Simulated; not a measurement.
C3H5N2, SMILES [nH+]1cc[nH]c1, charge +1.

Geometry optimised at r2SCAN-D4/def2-SVP. The isomer is the one that the SMILES or the coordinates give; other isomers of the formula were not compared.

Two levels are set side by side: PBE/def2-SVPD and CAM-B3LYP/def2-SVPD. Energy differences of separate SCF runs at the same geometry; the states with an electron removed or added have multiplicity 2 and 2. Differences are taken from unrounded values.

```json
[
 {"quantity": "vertical ionisation energy (eV)", "CAM-B3LYP": "15.21"},
 {"quantity": "vertical electron affinity (eV)", "CAM-B3LYP": "3.72"},
 {"quantity": "vertical singlet–triplet gap (eV)", "CAM-B3LYP": "4.56"}
]
```

Question: What does PBE give, and how far is it from CAM-B3LYP? (An estimate is asked for; the answer gives what the named calculation found.)

Answer: 
| quantity | PBE | PBE minus CAM-B3LYP |
|---|---|---|
| vertical ionisation energy (eV) | 15.29 | 0.08 |
| vertical electron affinity (eV) | 3.56 | -0.16 |
| vertical singlet–triplet gap (eV) | 4.71 | 0.15 |
